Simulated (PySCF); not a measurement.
# Level dependence for `Fc1ccccc1Br`, C$_{6}$H$_{4}$BrF

Cartesian coordinates in Å; atom numbers follow the order of the lines, from 1:
```xyz
12

F     1.145   -2.255    0.822
C     0.551   -1.144    0.410
C    -0.799   -1.172    0.082
C    -1.427   -0.008   -0.354
C    -0.703    1.179   -0.460
C     0.650    1.204   -0.130
C     1.283    0.041    0.306
Br    3.106    0.043    0.757
H    -1.338   -2.118    0.175
H    -2.488   -0.031   -0.612
H    -1.191    2.094   -0.801
H     1.229    2.126   -0.207
```

Two-component X2C with spin–orbit coupling, PySCF, PBE0-D3(BJ)/def2-SVP geometry. At PBE0/pcSseg-1 (x2c-TZVPall-2c with free s on Br), spin–orbit X2C: σ(Br, atom 8), ppm = 2462; σ(C7), ppm = 67.8; Vzz(Br, atom 8), au = 8.307.

Question: How do these values move with PBE/pcJ-1 (dyall-v2z on Br), spin–orbit X2C; B3LYP/pcJ-1 (dyall-v2z on Br), spin–orbit X2C; BHandHLYP/pcJ-1 (dyall-v2z on Br), spin–orbit X2C; KT2/pcJ-1 (dyall-v2z on Br), spin–orbit X2C; PBE0/pcJ-1 (dyall-v2z on Br), spin–orbit X2C?

Answer: 
```json
{"level": "PBE/pcJ-1 (dyall-v2z on Br), spin–orbit X2C", "σ(Br, atom 8), ppm": "2360", "σ(C7), ppm": "62.7", "Vzz(Br, atom 8), au": "8.348", "basis functions": "312"}
{"level": "B3LYP/pcJ-1 (dyall-v2z on Br), spin–orbit X2C", "σ(Br, atom 8), ppm": "2401", "σ(C7), ppm": "61.0", "Vzz(Br, atom 8), au": "8.619", "basis functions": "312"}
{"level": "BHandHLYP/pcJ-1 (dyall-v2z on Br), spin–orbit X2C", "σ(Br, atom 8), ppm": "2504", "σ(C7), ppm": "67.2", "Vzz(Br, atom 8), au": "8.770", "basis functions": "312"}
{"level": "KT2/pcJ-1 (dyall-v2z on Br), spin–orbit X2C", "σ(Br, atom 8), ppm": "2420", "σ(C7), ppm": "77.7", "Vzz(Br, atom 8), au": "8.129", "basis functions": "312"}
{"level": "PBE0/pcJ-1 (dyall-v2z on Br), spin–orbit X2C", "σ(Br, atom 8), ppm": "2452", "σ(C7), ppm": "67.5", "Vzz(Br, atom 8), au": "8.521", "basis functions": "312"}
```

σ(Br, atom 8), ppm: from 2360 (PBE/pcJ-1 (dyall-v2z on Br), spin–orbit X2C) to 2504 (BHandHLYP/pcJ-1 (dyall-v2z on Br), spin–orbit X2C). σ(C7), ppm: from 61.0 (B3LYP/pcJ-1 (dyall-v2z on Br), spin–orbit X2C) to 77.7 (KT2/pcJ-1 (dyall-v2z on Br), spin–orbit X2C). Vzz(Br, atom 8), au: from 8.129 (KT2/pcJ-1 (dyall-v2z on Br), spin–orbit X2C) to 8.770 (BHandHLYP/pcJ-1 (dyall-v2z on Br), spin–orbit X2C).

Time and hardware: 6 timed runs behind this (inputs of 12 atoms) took 96 s to 6.1 min of wall time each (median 3.6 min), on one thread of various Arm Neoverse and Intel Xeon processors. For example: KT2/pcJ-1 Br:dyall-v2z NMR shielding, 1.9 min; PBE/pcJ-1 Br:dyall-v2z NMR shielding, 2 min; B3LYP/pcJ-1 Br:dyall-v2z NMR shielding, 5.2 min; PBE0/pcJ-1 Br:dyall-v2z NMR shielding, 5.4 min; BHandHLYP/pcJ-1 Br:dyall-v2z NMR shielding, 6.1 min. This isn't a like-for-like benchmark. The hosts were shared with other jobs, which can slow a run.
